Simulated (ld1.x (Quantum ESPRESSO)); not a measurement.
# Building the PAW potential for Pb (Z = 82) (PBEsol, scalar-relativistic).

- Element: lead
- Generator: ld1.x (Quantum ESPRESSO) 7.5
- Type: PAW
- Functional: PBEsol
- Relativity: scalar-relativistic
- Frozen core: [Xe] 4f14 5d10
- Valence charge: 4
- Reference configuration: 6s2 6p2
- Partial waves: 6s (bound): rcut 1.45, rcutus 1.85 bohr; 6s channel at 1.65 Ry: rcut 1.45, rcutus 1.85 bohr; 6p (bound): rcut 2.25, rcutus 2.80 bohr; 6p channel at 5.05 Ry: rcut 2.25, rcutus 2.80 bohr; 6d channel at 0.25 Ry: rcut 1.80, rcutus 2.45 bohr; 6d channel at 1.95 Ry: rcut 1.80, rcutus 2.45 bohr
- Local potential: all-electron potential smoothed inside 1.60 bohr (lloc = -1)
- Core correction: a·sin(br)/r model core, default radius (core density twice the valence density)
- Augmentation charge: PSQ, radius 1.65 bohr

All-electron outer shells of the reference configuration (PBEsol, scalar-relativistic, ld1.x):

```
shell  level (eV)  outermost node (bohr)  outermost maximum (bohr)
   5p      -85.81                   0.49                      0.88
   5d      -21.16                   0.52                      1.07
   6s      -12.10                   1.01                      1.95
   6p       -3.52                   1.18                      2.63
```

Task: Does the generator finish with these settings?

Result: No. ld1.x (Quantum ESPRESSO) 7.5 stopped with "new_paw_hamiltonian: negative rho": the spherical valence density built from the smooth waves and the augmentation charge turned negative at some radius.

Timing: the calculation behind this lasted 0.16 s of wall time on one thread (processor not recorded).
